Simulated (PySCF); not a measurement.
C$_{4}$H$_{7}$, charge +1, singlet, geometry from GFN2-xTB (a state made from the parent by changing its charge), with bond 9-4 at 1.4 times its length; CASCI(4,6)+NEVPT2/STO-3G (PySCF).

Here is a job for PySCF.
```python
from pyscf import gto, scf, mcscf, mrpt
import numpy

mol = gto.M(
    atom='''
C    -0.35493968    1.29007676   -0.47544241
C     0.03659570    0.04120698   -0.01443923
C     1.39977355   -0.21209887    0.03695340
C    -0.95530183   -0.98310075    0.40398788
H    -1.40218545    1.56212367   -0.53743069
H     0.36498769    2.03692771   -0.78526221
H     1.77952494   -1.16323457    0.39200806
H     2.13119640    0.52498764   -0.26927199
H    -2.28386288   -0.35270466    0.79074988
H    -1.14196684   -1.66945538   -0.42338939
H    -0.58404923   -1.57503597    1.23674192
''',
    basis='sto-3g',
    charge=1,
    verbose=4,
)

mf = scf.RHF(mol)
mf.kernel()
mc = mcscf.CASCI(mf, 6, 4)
mc.fix_spin_(ss=0.0)
mc.kernel()
occ = numpy.linalg.eigvalsh(mc.fcisolver.make_rdm1(mc.ci, mc.ncas, mc.nelecas))[::-1]
ss = mc.fcisolver.spin_square(mc.ci, mc.ncas, mc.nelecas)[0]
print('natural occupations', occ.round(4), ' <S^2>', round(ss, 4))
e2 = mrpt.NEVPT(mc).kernel()
print('E(NEVPT2) = %.10f' % (mc.e_tot + e2))
```

Question: What does PySCF print? Leave out banner, timings and long lists.

Answer: 
```
PySCF version 2.14.0

[INPUT] verbose = 4
[INPUT] num. atoms = 11
[INPUT] num. electrons = 30
[INPUT] charge = 1
[INPUT] spin (= nelec alpha-beta = 2S) = 0
[INPUT] symmetry False subgroup None
[INPUT] Mole.unit = angstrom
[INPUT] Symbol           X                Y                Z      unit          X                Y                Z       unit  Magmom
[...]
nuclear repulsion = 111.766302119874
number of shells = 19
number of NR pGTOs = 81
number of NR cGTOs = 27
basis = sto-3g
ecp = {}

******** <class 'pyscf.scf.hf.RHF'> ********
method = RHF
initial guess = minao
damping factor = 0
level_shift factor = 0
DIIS = <class 'pyscf.scf.diis.CDIIS'>
diis_start_cycle = 1
diis_space = 8
diis_damp = 0
SCF conv_tol = 1e-09
SCF conv_tol_grad = None
SCF max_cycles = 50
direct_scf = True
direct_scf_tol = 1e-13
Set gradient conv threshold to 3.16228e-05
Initial guess from minao.
init E= -153.984827107128
[...]
cycle= 1 E= -153.25503996651  delta_E= 0.73  |g|= 0.34  |ddm|= 3.87
[...]
cycle= 2 E= -153.303809060832  delta_E= -0.0488  |g|= 0.071  |ddm|= 0.581
[...]
cycle= 3 E= -153.306076822315  delta_E= -0.00227  |g|= 0.0194  |ddm|= 0.132
[...]
cycle= 4 E= -153.306287797517  delta_E= -0.000211  |g|= 0.0065  |ddm|= 0.0428
[...]
cycle= 5 E= -153.306307684176  delta_E= -1.99e-05  |g|= 0.00233  |ddm|= 0.0106
[...]
cycle= 6 E= -153.306312253543  delta_E= -4.57e-06  |g|= 0.000497  |ddm|= 0.0069
[...]
cycle= 7 E= -153.30631239861  delta_E= -1.45e-07  |g|= 9.36e-05  |ddm|= 0.00113
[...]
cycle= 8 E= -153.306312404321  delta_E= -5.71e-09  |g|= 2.21e-05  |ddm|= 0.000219
[...]
cycle= 9 E= -153.306312404632  delta_E= -3.11e-10  |g|= 9.27e-06  |ddm|= 4.54e-05
[...]
Extra cycle  E= -153.306312404686  delta_E= -5.39e-11  |g|= 4.23e-06  |ddm|= 1.62e-05
converged SCF energy = -153.306312404686

******** <class 'pyscf.mcscf.casci.CASCI'> ********
CAS (2e+2e, 6o), ncore = 13, nvir = 8
natorb = False
canonicalization = True
sorting_mo_energy = False
******** <class 'pyscf.fci.addons.SpinPenaltyFCISolver'> ********
max. cycles = 200
conv_tol = 1e-08
davidson only = True
linear dependence = 1e-12
level shift = 0.001
max iter space = 12
nroots = 1
pspace_size = 400
spin = None
Density matrix diagonal elements [1.93471332e+00 1.92011586e+00 6.59493118e-02 1.90726656e-02
 5.98929437e-02 2.55900855e-04]
CASCI converged
CASCI E = -153.361832636988  E(CI) = -4.35009612515378  S^2 = 0.0000000
natural occupations [1.9391e+00 1.9182e+00 6.6000e-02 6.4600e-02 1.1900e-02 2.0000e-04]  <S^2> 0.0

******** <class 'pyscf.mrpt.nevpt2.NEVPT'> ********
NEVPT2 (2e+2e, 6o), ncore = 13, nvir = 8
root = 0
Natural occ [1.93913224e+00 1.91819465e+00 6.60157893e-02 6.45838281e-02
 1.18833853e-02 1.90110210e-04]
Natural orbital (expansion on meta-Lowdin AOs) in CAS space
               #1        #2        #3        #4        #5
0 C 1s          -0.00064   0.00023   0.00011  -0.00053  -0.00015
0 C 2s           0.04623  -0.01627  -0.01033   0.04755   0.01210
0 C 2px         -0.01151  -0.00646   0.01102   0.08065  -0.00491
0 C 2py         -0.13249  -0.13794   0.25732  -0.00801  -0.18042
0 C 2pz         -0.15342  -0.41243   0.63166   0.20229  -0.44891
1 C 1s          -0.00044   0.00015   0.00013  -0.00059  -0.00003
1 C 2s           0.04139  -0.01154  -0.00535   0.02336   0.00108
1 C 2px         -0.12319   0.00487  -0.01359   0.06351   0.04080
1 C 2py         -0.12751  -0.16768   0.02514  -0.09808   0.23628
1 C 2pz         -0.23040  -0.46523   0.00065   0.00848   0.65677
2 C 1s           0.00098  -0.00025  -0.00032   0.00159   0.00022
2 C 2s          -0.05898   0.01581   0.02398  -0.11672  -0.01705
2 C 2px          0.12628  -0.04376  -0.03319   0.06644  -0.00343
2 C 2py         -0.04352  -0.15772  -0.24046  -0.08167  -0.18092
2 C 2pz         -0.18134  -0.40918  -0.65769  -0.08567  -0.44188
3 C 1s          -0.00041   0.00018  -0.00073   0.00316   0.00036
3 C 2s          -0.11571   0.05711   0.06155  -0.27363  -0.03122
3 C 2px          0.57324  -0.16561  -0.09808   0.49783   0.05914
3 C 2py         -0.26754   0.20016   0.05414  -0.26714  -0.02370
3 C 2pz          0.04235   0.31410   0.03380  -0.13039   0.01353
4 H 1s          -0.01722   0.00087  -0.00806   0.04445   0.00853
5 H 1s          -0.02121   0.01069   0.00485  -0.03201  -0.01194
6 H 1s          -0.01197   0.00137   0.00403  -0.00423  -0.00093
7 H 1s           0.07726  -0.01440  -0.02184   0.09171   0.01199
8 H 1s          -0.57070   0.32541  -0.15364   0.69369   0.00376
9 H 1s          -0.05439  -0.28573  -0.00031   0.00798   0.17241
10 H 1s          0.25559   0.11880  -0.00084  -0.01198  -0.11538
               #6
0 C 1s           0.00139
0 C 2s          -0.11821
0 C 2px          0.32784
0 C 2py          0.15332
0 C 2pz         -0.07277
1 C 1s           0.00049
1 C 2s          -0.05993
1 C 2px          0.21998
1 C 2py          0.21343
1 C 2pz         -0.09512
2 C 1s           0.00157
2 C 2s          -0.13168
2 C 2px          0.13432
2 C 2py          0.31497
2 C 2pz         -0.11742
3 C 1s          -0.00281
3 C 2s           0.19485
3 C 2px          0.23523
3 C 2py          0.25653
3 C 2pz         -0.09023
4 H 1s           0.37367
5 H 1s          -0.27827
6 H 1s           0.37522
7 H 1s          -0.26321
8 H 1s          -0.01623
9 H 1s          -0.00169
10 H 1s         -0.01129
<CAS-nat-orb|mo-hf>  14     14       0.92326675
<CAS-nat-orb|mo-hf>  15     15       0.92306090
<CAS-nat-orb|mo-hf>  16     16       0.97613364
<CAS-nat-orb|mo-hf>  17     18       0.93056791
<CAS-nat-orb|mo-hf>  18     17       0.95312468
<CAS-nat-orb|mo-hf>  19     19       0.99945461
Sr    (-1)',   E = -0.00435393956415
Si    (+1)',   E = -0.01818416763404
Sijrs (0)  ,   E = -0.07967859972624
Sijr  (+1) ,   E = -0.03466433286470
Srsi  (-1) ,   E = -0.01027043195140
Srs   (-2) ,   E = -0.00137619851742
Sij   (+2) ,   E = -0.00999908730753
Sir   (0)' ,   E = -0.04593197380469
Nevpt2 Energy = -0.204458731370169
E(NEVPT2) = -153.5662913684
```
